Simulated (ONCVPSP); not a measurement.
## Cutoff test, Ti, ONCV

Ti (Z = 22), optimised norm-conserving Vanderbilt (ONCV), made with ONCVPSP 4.0.1 (PBEsol, scalar-relativistic). Core [Ne], reference 3s2 3p6 3d2 4s2. Waves: 3s+4s: rc 1.95 bohr, ncon 4, nbas 9, qcut 5.8 1/bohr, 2 projectors; 3p: rc 1.15 bohr, ncon 3, nbas 6, qcut 5.8 1/bohr, 3 projectors, debl 2 Ha; 3d: rc 2.25 bohr, ncon 3, nbas 7, qcut 6 1/bohr, 3 projectors, debl 1.1 Ha. Local part: polynomial inside 0.75 bohr (lpopt 3, dvloc0 3 Ha). Core correction: none.

For each optimised wave give the share of its norm inside rc, the residual kinetic energy above qcut (Ha) and the cutoffs (Ha) for errors of 10, 1, 0.1 and 0.01 mHa per electron.

```tsv
wave	norm inside rc	residual KE	10 mHa	1 mHa	0.1 mHa	0.01 mHa
3s	0.979	1.0e-06	5.8	7.7	9.2	11.9
4s	0.082	5.6e-06	4.2	6.2	10.9	15.9
3p	0.615	2.7e-03	14.4	19.3	39.9	69.6
p projector 2	0.095	1.5e-03	13.1	17.7	32.4	70.1
p projector 3	0.061	3.0e-03	14.3	19.1	35.1	106.2
3d	0.799	4.2e-05	12.7	15.1	17.1	40.4
d projector 2	0.135	2.4e-04	13.4	16.3	23.4	52.7
d projector 3	0.309	2.8e-03	16.2	20.1	37.1	56.8
```

The occupied waves need 19 Ha and 40 Ha for 1 and 0.1 mHa. 1 of 4 tests not solved or not reliable.

The ONCVPSP run behind this took 3.9 s of wall time on one thread (processor not recorded).
